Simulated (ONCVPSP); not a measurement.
## Co (Z = 27) ONCV: all-electron and pseudo phase curves

ONCVPSP 4.0.1 input, shortened (lines: element, Z, core and valence counts, functional; n l f; lmax; l rc ep ncon nbas qcut; lloc lpopt rc5 dvloc0; l nproj debl; icmod fcfact rcfact), LDA (Perdew-Wang 92), scalar-relativistic:

```
  Co 27.00    5    2  -001012      upf
    1    0    2.00
    2    0    2.00
    2    1    6.00
    3    0    2.00
    3    1    6.00
    3    2    8.00
    4    0    1.00
    3
    0    2.20    0.00    4    8    3.50
    1    1.95    0.02    4    9    4.40
    2    1.30    0.00    4    8   14.00
    3    2.30    0.41    4    8    4.90
    4    4    0.95    1.00
    0    2    2.30
    1    2    3.80
    2    2    1.50
    3    1    3.70
    1    0.60    0.00
```

The phase is arctan(r·R′/R) of the radial function R(r), unwrapped; energies in Ha, scanned from -2 to 5 Ha. A pole is an energy at which the radial function vanishes at the test radius. The pseudo phase is shifted by a multiple of π to meet the all-electron one at the reference energy, and phase errors are pseudo minus all-electron; the curves can meet again beyond the range given. Levels narrower than the energy grid can be missing from the lists of poles.

Question: For each channel, where are the poles, and over which energies does the pseudopotential scatter like the atom?

Answer:

```csv
channel,radius (bohr),reference energy (Ha),"poles, all-electron","poles, pseudo",unbroken range about the reference energy with phases within 0.05 rad,phase error 1 Ha above the reference energy (rad)
s,2.23,-0.17,1.44,1.44,below 3.5,+0.000
p,1.98,0.02,3.02,"2.95, 4.51",-1.6 to 4.3,-0.020
d,1.32,-0.17,0.82,0.82,the whole range,+0.000
f,2.33,0.41,3.01,"3.03, 4.59",below 3.6,+0.006
```

Note: no bound ghost flagged; GHOST(+) flagged for p at 119.0 eV.

Phases in the f channel:

| E (Ha) | all-electron | pseudo |
| --- | --- | --- |
| -1.98 | 1.351 | 1.351 |
| -1.80 | 1.343 | 1.343 |
| -1.62 | 1.333 | 1.333 |
| -1.44 | 1.322 | 1.322 |
| -1.26 | 1.310 | 1.310 |
| -1.08 | 1.296 | 1.296 |
| -0.90 | 1.280 | 1.280 |
| -0.72 | 1.261 | 1.261 |
| -0.54 | 1.238 | 1.238 |
| -0.36 | 1.211 | 1.211 |
| -0.18 | 1.177 | 1.177 |
| 0.00 | 1.134 | 1.134 |
| 0.18 | 1.077 | 1.077 |
| 0.36 | 1.001 | 1.001 |
| 0.54 | 0.890 | 0.890 |
| 0.72 | 0.724 | 0.724 |
| 0.90 | 0.463 | 0.464 |
| 1.08 | 0.070 | 0.073 |
| 1.26 | -0.391 | -0.386 |
| 1.44 | -0.769 | -0.763 |
| 1.62 | -1.018 | -1.012 |
| 1.80 | -1.178 | -1.172 |
| 1.98 | -1.286 | -1.280 |
| 2.16 | -1.363 | -1.357 |
| 2.34 | -1.423 | -1.417 |
| 2.52 | -1.470 | -1.464 |
| 2.70 | -1.511 | -1.505 |
| 2.88 | -1.547 | -1.542 |
| 3.06 | -1.581 | -1.577 |
| 3.24 | -1.614 | -1.616 |
| 3.42 | -1.649 | -1.665 |
| 3.60 | -1.690 | -1.742 |
| 3.78 | -1.739 | -1.945 |
| 3.96 | -1.805 | -3.554 |
| 4.14 | -1.905 | -4.479 |
| 4.32 | -2.084 | -4.624 |
| 4.50 | -2.477 | -4.689 |
| 4.68 | -3.294 | -4.731 |
| 4.86 | -3.964 | -4.766 |

The ONCVPSP run behind this needed 3.4 s of wall time on one thread (processor not recorded).
